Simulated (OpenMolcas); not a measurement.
## Ionisation energies of francium

```json
{
  "Program": "OpenMolcas 26.06",
  "Basis": "ANO-RCC-VDZP [8s7p4d2f1g]",
  "Scalar Hamiltonian": "DKH2, point nucleus",
  "Spin-orbit coupling": "state interaction with AMFI integrals over the reference wave functions, term energies averaged over their components"
}
```

Active shells in each charge state: the valence s, p, d shells, with orbitals averaged over the low states. Where CASPT2's correlated closed shells are named, they are those of the first ion.

A. CASSCF
B. SS-CASPT2, IPEA 0.25 Eh, imaginary shift 0.1 Eh (closed shells correlated: 6s 6p)
C. SS-CASPT2, IPEA 0.25 Eh, imaginary shift 0.1 Eh (closed shells correlated: none)
D. SS-CASPT2, IPEA 0 Eh, imaginary shift 0.1 Eh (closed shells correlated: 6s 6p)
E. SS-CASPT2, IPEA 0.25 Eh, imaginary shift 0.1 Eh (closed shells correlated: 5d 6s 6p)

Energies in eV between the lowest computed levels, named as in B; reference values from the NIST Atomic Spectra Database with their kind.

| From | To | A | B | C | D | E | Spin-orbit share in B | Reference |
| --- | --- | --- | --- | --- | --- | --- | --- | --- |
| Fr 7s 2S 1/2 | Fr+ 6p6 1S0 | 3.561 | 3.732 | 3.561 | 3.754 | 3.774 | +0.000 | 4.073 (measured) |

Error against the reference values, in %:

```
From  Reference      A     B      C     D     E
  Fr   measured  -12.6  -8.4  -12.6  -7.8  -7.3
```

Absolute error against the one measured value: A 0.51 eV, B 0.34 eV, C 0.51 eV, D 0.32 eV, E 0.30 eV.

The lowest level within the active space need not be the ion's true ground level.

Cost: the OpenMolcas run behind this needed 26 s on one thread (processor not recorded).
